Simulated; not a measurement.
Gas-phase electronic energies from the program, PBE0-D4/def2-TZVP geometries. CCSD(T)/CBS is the MP2 limit (def2-TZVPP, def2-QZVPP) plus CCSD(T) − MP2 in def2-TZVPP, frozen cores. This one scheme is used for every species. DFT in def2-TZVPP. HSE06 is defined as in plane-wave codes. One conformer a species, not always the lowest.

`C=N[BH][AlH][NH2]` + CH₃OH → `C[O][AlH][NH2]` + `BN=C`  (cleavage of the Al–B bond)

`C=N[BH][AlH][NH2]`:

Cartesian coordinates in Å:
```
C 1.625 -0.400 -1.540
N 1.290 -0.572 -0.351
B 0.879 -0.727 0.917
Al -1.020 0.127 1.371
N -1.868 0.965 0.059
H 2.197 0.479 -1.845
H 1.362 -1.125 -2.313
H 1.598 -1.321 1.672
H -1.779 0.101 2.769
H -1.516 1.065 -0.880
H -2.768 1.409 0.141
```

CH₃OH:

Cartesian coordinates in Å:
```
C 0.052 -0.291 -0.198
O -0.316 1.040 0.079
H -0.116 -0.455 -1.263
H -0.553 -1.017 0.358
H 1.112 -0.484 0.012
H -0.178 1.207 1.013
```

`C[O][AlH][NH2]`:

```xyz
10

C     0.788   -0.879    1.576
O     0.225    0.057    0.708
Al   -0.308    0.021   -0.892
N    -0.966    1.512   -1.558
H     0.151   -1.011    2.457
H     0.923   -1.863    1.108
H     1.769   -0.535    1.921
H    -0.219   -1.294   -1.763
H    -1.312    1.608   -2.498
H    -1.050    2.383   -1.059
```

`BN=C`:

Cartesian coordinates in Å:
```
B 0.366 -0.317 1.209
N -0.014 0.012 -0.045
C -0.362 0.314 -1.196
H -0.182 -1.232 1.753
H 1.236 0.317 1.730
H 0.115 -0.134 -2.073
H -1.160 1.040 -1.379
```

```
           level  ΔE (eV)
          PBE-D4    -1.29
        HSE06-D4    -1.37
          r2SCAN    -1.48
         r2SCAN0    -1.53
           HSE06    -1.39
         LC-ωPBE    -1.53
CCSD(T)/def2-SVP    -1.54
 CCSD/def2-TZVPP    -1.57
```

(1) What does CCSD(T)/CBS give? (Estimate.)

Largest T1 diagnostic among the species: 0.017.

## Answers

(1) The program gave: -1.52 eV. The listed levels differ from it by 0.23, 0.15, 0.04, -0.01, 0.13, -0.01, -0.02, -0.05 eV.

From r2SCAN to r2SCAN0 (25 % exact exchange), in def2-TZVPP and without D4, ΔE moves by −0.05 eV. In def2-TZVPP, CCSD(T) changes the Hartree–Fock value by +0.28 eV (the triples alone add +0.05 eV) and MP2 changes it by +0.19 eV. Leaving LDA and LC-ωPBE aside and taking each functional with its dispersion term where it has one, the values, not all of them listed here, spread over 0.37 eV, from BHLYP-D4 to revPBE-D4.

CCSD(T)/CBS has its own doubt, a few kJ/mol and more with outer-core shells, so smaller differences from it don't rank the levels.

Wall times of runs on species here (6 to 11 atoms): revPBE-D4/def2-TZVPP single point (4 runs), 1 to 3.5 s each on 2 to 4 threads; PBE0-D4/def2-TZVPP single point (4 runs), 1.2 to 5.5 s each on 2 to 4 threads; LC-wPBE/def2-TZVPP single point (3 runs), 1.4 to 7.5 s each on 2 to 4 threads; CCSD(T)/def2-TZVPP single point (4 runs), 6.5 to 89 s each on 2 to 4 threads, plus one NVIDIA H100 GPU for one of the runs; PBE0-D4/def2-TZVP relaxation (4 runs), 6 to 83 s each on 2 to 4 threads; CCSD(T)/def2-QZVPP single point (2 runs), 30 to 87 s each on 2 threads, plus one NVIDIA H100 GPU for one of the runs. The processor was Arm Neoverse V1 (where recorded). Some hosts and some GPUs were shared with other jobs. The program was a development build.
